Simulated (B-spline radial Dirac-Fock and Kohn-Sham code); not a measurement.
**The free berkelium atom: differential elastic cross section for electrons at 71 eV**

The computed values come from a radial atomic solver: relativistic (Dirac) partial waves in the static field of the Dirac-Fock atom with Furness-McCarthy exchange, without polarisation or absorption potentials. Below a few hundred eV the neglected polarisation potential matters, most of all at small angles.

Input file task.json (cfg lists n, l and occupation; rrms is the nuclear radius in fm):

```json
{"items": [{
  "Z": 97,
  "q": 0,
  "cfg": [[1, 0, 2], [2, 0, 2], [2, 1, 6], [3, 0, 2], [3, 1, 6], [3, 2, 10], [4, 0, 2], [4, 1, 6], [4, 2, 10], [4, 3, 14], [5, 0, 2], [5, 1, 6], [5, 2, 10], [5, 3, 9], [6, 0, 2], [6, 1, 6], [7, 0, 2]],
  "A": 247,
  "rrms": 5.8153,
  "do": "elastic",
  "energies": [[71.0, 0]],
  "theta": [0, 10, 20, 30, 40, 50, 60, 70, 80, 90, 100, 110, 120, 130, 140, 150, 160, 170, 180]
}]}
```

Command: `python xray2_run.py task.json out`

```tsv
θ (°)	dσ/dΩ (a₀²/sr)	Sherman function
0	183	0.000
10	104	0.012
20	24.5	0.042
30	3.04	0.086
40	0.482	-0.459
50	0.504	-0.593
60	0.212	-0.577
70	0.115	0.806
80	0.205	0.874
90	0.0930	0.967
100	0.106	-0.861
110	0.764	-0.294
120	1.58	-0.143
130	1.43	-0.087
140	0.392	-0.050
150	0.156	0.123
160	2.11	0.002
170	5.23	-0.002
180	6.77	0.000
```

The total elastic cross section is 41.0 a₀², the first transport cross section 11.6 a₀² and the second, weighted with (3/2) sin²θ, 8.89 a₀². The mean deflection is ⟨1 − cos θ⟩ = 0.282, and 14 % of the collisions scatter beyond 90°.

On this grid of angles the cross section has minima near 40°, 70°, 90°, 150°, from interference among the few low partial waves with large phase shifts.
